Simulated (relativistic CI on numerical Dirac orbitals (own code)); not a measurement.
## Slater and spin-orbit integrals, Db³⁴⁺

Computed by Dirac-Coulomb-Breit CI, KLI orbitals optimised for each configuration, a model potential for QED, unscaled Slater integrals (own radial code, finite nucleus).

Slater integrals F^k, G^k are unscaled and averaged over j, outside the closed core [Kr] 4d10 4f14; ζ comes from projecting the Hamiltonian with its Breit term on Σ l·s of the shell.

- 5s2.5p6.5d3: F^2(5d,5d) = 177020, F^4(5d,5d) = 122760, ζ(5d) = 86590 cm⁻¹; <r>(5d) = 0.5856, <r^2>(5d) = 0.3857 (bohr units).
- 5s2.5p6.5d2.5f: F^2(5d,5d) = 177000, F^4(5d,5d) = 122740, ζ(5d) = 86781, F^2(5d,5f) = 169110, F^4(5d,5f) = 116050, G^1(5d,5f) = 208570, G^3(5d,5f) = 134820, G^5(5d,5f) = 99034, ζ(5f) = 15383 cm⁻¹; <r>(5d) = 0.5855, <r^2>(5d) = 0.3857, <r>(5f) = 0.6198, <r^2>(5f) = 0.4355 (bohr units).
- 5s2.5p5.5d4: ζ(5p) = 860050, F^2(5d,5d) = 177090, F^4(5d,5d) = 122810, F^2(5p,5d) = 182370, G^1(5p,5d) = 224700, G^3(5p,5d) = 143930, ζ(5d) = 86888 cm⁻¹; <r>(5p) = 0.5389, <r^2>(5p) = 0.3257, <r>(5d) = 0.5853, <r^2>(5d) = 0.3853 (bohr units).

Task: Give the Racah parameters of the d shell in 5s2.5p6.5d3.

Result: B = F²/49 − 5F⁴/441 = 2221 cm⁻¹ and C = 35F⁴/441 = 9743 cm⁻¹.

Averages of the first 10 configurations, taken without configuration mixing, which lowers the lowest level and can move excited configurations by several eV; other configurations of the list can lie among them:

```
   Configuration  Parity  States  Average energy above the lowest level (eV)
     5s2.5p6.5d3    even     120                                        50.5
  5s2.5p6.5d2.5f     odd     630                                       247.8
     5s2.5p5.5d4     odd    1260                                       268.2
  5s2.5p6.5d2.5g    even     810                                       426.7
  5s2.5p6.5d2.6s    even      90                                       287.6
      5s.5p6.5d4    even     420                                       478.2
5s2.5p6.5d.5f.6s     odd     280                                       486.2
  5s2.5p6.5d2.6p     odd     270                                       379.2
   5s.5p6.5d3.5f     odd    3360                                       674.4
5s2.5p6.5d.6s.6p     odd     120                                       617.9
```

Run time: the run behind this took 5.1 s (wall time) on one thread of Intel Xeon Platinum 8259CL (Skylake/Cascade Lake). The host was shared with other jobs, which can slow a run.
